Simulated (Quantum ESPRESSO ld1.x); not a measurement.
No XCVIII, configuration [He] 2s2 2p1. Calculated with ld1.x of Quantum ESPRESSO 7.5: Dirac Kohn-Sham, PW91, spin-unpolarised, spherical densities, point nucleus; open shells are shared between the two j in proportion to 2j + 1.

Normalised radial functions P(r) = r R(r) (large component), r in bohr:

r           3s1/2
0.00114    0.9369
0.001557   1.0865
0.002144   1.2329
0.002929   1.3445
0.004002   1.3869
0.005511   1.3015
0.007529   1.0245
0.01029    0.4961
0.01417   -0.3127
0.01935   -1.2331
0.02644   -1.9425
0.03641   -1.8979
0.04974   -0.6756
0.06795    1.4243
0.09358    3.1470
0.1278     3.0849
0.1746     1.6572
0.2405     0.4299
0.3286     0.0474

3s1/2 (empty): eigenvalue -17383.5 eV, 2 radial nodes at r = 0.0126, 0.0554 bohr, <r> = 0.112 bohr, 90 % of the charge inside 0.166 bohr.

Timing: the run behind this took 0.57 s of wall time on one thread of Intel Xeon at 2.6 GHz. The host was shared with other jobs, which can slow a run.
